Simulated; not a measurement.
A set of 12 reactions (ligand exchange), with CCSD(T)/CBS values in kJ/mol:

```json
{"reaction": "`BC(O)[SiH2]C` + `CBS` → `CBS[SiH2]C` + `BCO`", "ΔE": "-55.3"}
{"reaction": "`F[SiH2][CH2][GeH3]` + HCl → `F[SiH2]Cl` + `[CH3][GeH3]`", "ΔE": "-91.0"}
{"reaction": "`CB(Cl)Cl` + H₂S → `SB(Cl)Cl` + CH₄", "ΔE": "-61.5"}
{"reaction": "`C#[C][AlH][F]` + `CC(C)N` → `CC(C)[NH][AlH][F]` + `C#C`", "ΔE": "-32.5"}
{"reaction": "`N[SiH2][SiH2][SiH3]` + `CBO` → `CBO[SiH2][SiH3]` + `N[SiH3]`", "ΔE": "-68.1"}
{"reaction": "`[OH][Al]([OH])[F]` + HCl → `[OH][Al]([OH])[Cl]` + H–F", "ΔE": "18.4"}
{"reaction": "`BC1=CB1` + `CC(O)[SeH]` → `B[Se]C(C)O` + `B1C=C1`", "ΔE": "-58.3"}
{"reaction": "`[SiH3][GeH2][SiH2][SiH2][GeH3]` + H–F → `F[SiH2][GeH3]` + `[SiH3][GeH2][SiH3]`", "ΔE": "-97.6"}
{"reaction": "`BBO[SiH](C)F` + `BO` → `BO[SiH](C)F` + `BBO`", "ΔE": "1.7"}
{"reaction": "`[SiH3][SbH][SiH3]` + `OC(S)S` → `OC(S)S[SiH3]` + `[SiH3][SbH2]`", "ΔE": "-15.8"}
{"reaction": "`F[B]([AlH2])[SiH3]` + `[CH3][AlH][TeH]` → `[CH3][AlH][Te][SiH3]` + `F[BH][AlH2]`", "ΔE": "-88.9"}
{"reaction": "`F[SiH2][O][GeH3]` + `C=C[SiH2]S` → `C=C[SiH2][S][GeH3]` + `O[SiH2]F`", "ΔE": "-15.9"}
```

Isolated molecules relaxed with PBE0-D4/def2-TZVP; ΔE leaves out vibrations. CCSD(T)/CBS adds triple-zeta CCSD(T) − MP2 to the extrapolated MP2 energy (def2 sets, frozen cores). This one scheme is used for every species. DFT in def2-TZVPP. B3LYP here is the variant with VWN-RPA as its local correlation; programs differ in this. Elements past krypton have def2 core potentials. For Ge, Sb, Se, Te outer-core shells are correlated without core-valence functions, which leaves a few kJ/mol of doubt a bond. Scalar relativity is left out up to krypton. One conformer a species, not always the lowest. Close contacts that the SMILES don't draw, and that count in the energies: O···B 1.68 Å in `BCO`.

Task: Give the mean, mean absolute and largest difference (level minus CCSD(T)/CBS, kJ/mol) for: PBE0-D4, B3LYP-D4, ωB97M-V, B2PLYP, PBE, r2SCAN, B3LYP, HF/def2-TZVPP, MP2/def2-TZVPP, CCSD(T)/def2-TZVPP, HF/def2-QZVPP, MP2/def2-QZVPP, HF/CBS(def2), MP2/CBS(def2). (An estimate is asked.)

Result: the program gave:
```json
{"level": "PBE0-D4", "mean": "2.8", "mean absolute": "5.7", "largest": "17.9"}
{"level": "B3LYP-D4", "mean": "0.5", "mean absolute": "3.8", "largest": "9.0"}
{"level": "ωB97M-V", "mean": "-0.2", "mean absolute": "3.2", "largest": "-10.4"}
{"level": "B2PLYP", "mean": "-1.1", "mean absolute": "5.1", "largest": "-20.2"}
{"level": "PBE", "mean": "4.7", "mean absolute": "6.7", "largest": "25.8"}
{"level": "r2SCAN", "mean": "0.7", "mean absolute": "4.7", "largest": "9.2"}
{"level": "B3LYP", "mean": "0.5", "mean absolute": "7.5", "largest": "-28.4"}
{"level": "HF/def2-TZVPP", "mean": "-4.8", "mean absolute": "14.9", "largest": "-49.3"}
{"level": "MP2/def2-TZVPP", "mean": "-2.9", "mean absolute": "3.0", "largest": "-10.3"}
{"level": "CCSD(T)/def2-TZVPP", "mean": "1.1", "mean absolute": "1.7", "largest": "5.4"}
{"level": "HF/def2-QZVPP", "mean": "-4.7", "mean absolute": "15.8", "largest": "-53.0"}
{"level": "MP2/def2-QZVPP", "mean": "-3.4", "mean absolute": "3.6", "largest": "-13.6"}
{"level": "HF/CBS(def2)", "mean": "-4.7", "mean absolute": "15.9", "largest": "-53.5"}
{"level": "MP2/CBS(def2)", "mean": "-3.9", "mean absolute": "4.2", "largest": "-15.7"}
```

The largest T1 diagnostic in the set is 0.015, for `F[B]([AlH2])[SiH3]` (customary mark 0.02).

CCSD(T)/CBS is a level of theory with its own doubt, and the functionals carry their triple-zeta basis error, so these figures describe this set and don't rank the functionals.

Wall times of runs on species here (2 to 17 atoms): PBE0-D4/def2-TZVPP single point (46 runs), 0.15 to 22 s each on 2 to 4 threads, plus one NVIDIA H100 GPU for 3 of the runs; B97M-V/def2-TZVPP single point (38 runs), 0.45 to 15 s each on 2 to 4 threads, plus one NVIDIA H100 GPU for 2 of the runs; wB97M-V/def2-TZVPP single point (46 runs), 0.55 to 35 s each on 2 to 4 threads, plus one NVIDIA H100 GPU for 3 of the runs; PBE0-D4/def2-TZVP relaxation (46 runs), 0.6 s to 4 min each on 2 to 4 threads, plus one NVIDIA H100 GPU for 3 of the runs; MP2/def2-QZVPP single point (35 runs), 6 to 51 s each on 2 to 4 threads, plus one NVIDIA H100 GPU for 3 of the runs; PBE0-D4/def2-TZVP vibrational analysis (37 runs), 1.2 s to 4.5 min each on 2 to 4 threads, plus one NVIDIA H100 GPU for one of the runs. They ran on various AMD EPYC and Arm Neoverse processors (where recorded). Some hosts and some GPUs were shared, and the program was a development build.
